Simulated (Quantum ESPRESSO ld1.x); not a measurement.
All-electron atom: Th in [Rn] 6d2 7s2.

All-electron calculation, non-relativistic Kohn-Sham, LDA (Slater exchange, VWN5 correlation), spin-unpolarised, spherical densities, point nucleus; relativity is left out, which matters for an element this heavy. Program: ld1.x of Quantum ESPRESSO 7.5.

Energy parts (Ry):
part                        energy
total                  -48707.6645
kinetic                 48693.6913
electron-nucleus      -115549.1352
Hartree                 18967.3099
exchange-correlation     -819.5305

Orbitals (lengths in bohr, moments of r in powers of bohr; <r^-3> diverges for s and p1/2; r(max) is where P^2 peaks):
\begin{tabular}{lrrrrrr}
orbital & occ. & eigenvalue (Ry) & <r^2> & <1/r> & <r^-3> & r(max) \\ \hline
1s & 2 & -7048.88 & 0.0003776 & 89.40 & - & 0.011 \\
2s & 2 & -1216.70 & 0.005808 & 21.18 & - & 0.061 \\
2p & 6 & -1176.44 & 0.004266 & 21.23 & 26250 & 0.047 \\
3s & 2 & -304.159 & 0.03515 & 8.316 & - & 0.163 \\
3p & 6 & -284.512 & 0.03209 & 8.282 & 5907 & 0.153 \\
3d & 10 & -247.693 & 0.02434 & 8.232 & 1072 & 0.120 \\
4s & 2 & -75.6282 & 0.1598 & 3.743 & - & 0.358 \\
4p & 6 & -66.6505 & 0.1608 & 3.667 & 1503 & 0.355 \\
4d & 10 & -49.9104 & 0.1608 & 3.513 & 249.2 & 0.344 \\
4f & 14 & -26.7948 & 0.1549 & 3.265 & 62.81 & 0.293 \\
5s & 2 & -16.5741 & 0.6879 & 1.722 & - & 0.741 \\
5p & 6 & -13.1656 & 0.7556 & 1.632 & 349.6 & 0.765 \\
5d & 10 & -7.25146 & 0.9616 & 1.429 & 47.49 & 0.835 \\
6s & 2 & -2.66754 & 3.320 & 0.7502 & - & 1.58 \\
6p & 6 & -1.69384 & 4.201 & 0.6653 & 60.28 & 1.73 \\
6d & 2 & -0.34579 & 9.646 & 0.4481 & 4.408 & 2.31 \\
7s & 2 & -0.27175 & 23.62 & 0.2715 & - & 3.98 \\
\end{tabular}

The highest occupied level is 7s at -3.697 eV. Virial ratio -V/T = 2.00029. For comparison, the ionisation energy in NIST's Atomic Spectra Database is 6.307 eV (measured). In exact Kohn-Sham theory the highest level is minus the ionisation energy, but local and semilocal functionals leave it too shallow, through self-interaction and a potential that decays too fast; potentials with the right tail come closer.

Beside tabulated values, note that spin-unpolarised runs miss the spin-polarisation part of the exchange energy of open shells.

Time and hardware: the calculation behind this took 0.71 s of wall time on one thread (processor not recorded).
